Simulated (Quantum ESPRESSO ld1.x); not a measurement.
Am+, configuration [Rn] 5f7 7s1. Calculated with ld1.x of Quantum ESPRESSO 7.5: non-relativistic Kohn-Sham, LDA (Slater exchange, Perdew-Zunger correlation), spin-polarised, spherical densities, point nucleus; open shells are filled with parallel spins first; relativity is left out, which matters for an element this heavy.

X-ray form factor f0, the Fourier transform of the density (f0(0) = 94):

| sin(theta)/lambda (1/angstrom) | f0 (electrons) |
|---|---|
| 0.05 | 92.630 |
| 0.1 | 89.195 |
| 0.15 | 84.782 |
| 0.2 | 80.028 |
| 0.25 | 75.287 |
| 0.3 | 70.806 |
| 0.4 | 62.998 |
| 0.5 | 56.562 |
| 0.6 | 51.105 |
| 0.8 | 42.400 |
| 1 | 35.994 |
| 1.25 | 29.847 |
| 1.5 | 24.762 |
| 2 | 17.481 |

Timing: the calculation behind this took 1.2 s of wall time on one thread of Intel Xeon at 2.6 GHz. The host was shared with other jobs.
